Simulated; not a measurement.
All-electron atom: V VIII in [Ne] 3s2 3p4.

All-electron calculation, non-relativistic Kohn-Sham, PBE, spin-polarised, spherical densities, point nucleus; open shells are filled with parallel spins first. Program: a radial shooting solver on a logarithmic mesh with Libxc functionals.

Energy parts (hartree):
total: -927.36945
kinetic: 926.76452
electron-nucleus: -2116.56841
Hartree: 303.23253
exchange-correlation: -40.79810

Orbitals (lengths in bohr, moments of r in powers of bohr; r(max) is where P^2 peaks):
| orbital | occ. | eigenvalue (hartree) | <r> | r(max) | <1/r> | <r^4> |
|---|---|---|---|---|---|---|
| 1s up | 1 | -200.9873 | 0.06705 | 0.04410 | 22.52 | 0.00009307 |
| 1s down | 1 | -200.9510 | 0.06704 | 0.04410 | 22.53 | 0.00009303 |
| 2s up | 1 | -27.06627 | 0.3101 | 0.2577 | 4.749 | 0.02252 |
| 2s down | 1 | -27.03702 | 0.3100 | 0.2579 | 4.749 | 0.02240 |
| 2p up | 3 | -23.66678 | 0.2741 | 0.2087 | 4.689 | 0.01740 |
| 2p down | 3 | -23.62361 | 0.2740 | 0.2089 | 4.688 | 0.01732 |
| 3s up | 1 | -7.08226 | 0.8752 | 0.7910 | 1.615 | 1.153 |
| 3s down | 1 | -6.92318 | 0.8789 | 0.7917 | 1.609 | 1.181 |
| 3p up | 3 | -6.09723 | 0.8922 | 0.7944 | 1.532 | 1.331 |
| 3p down | 1 | -5.94240 | 0.8973 | 0.7955 | 1.525 | 1.375 |

The highest occupied level is 3p down at -161.70 eV. Spin moment in Bohr magnetons: 2.

Timing: the calculation behind this needed 0.09 s of wall time on one thread (processor not recorded).
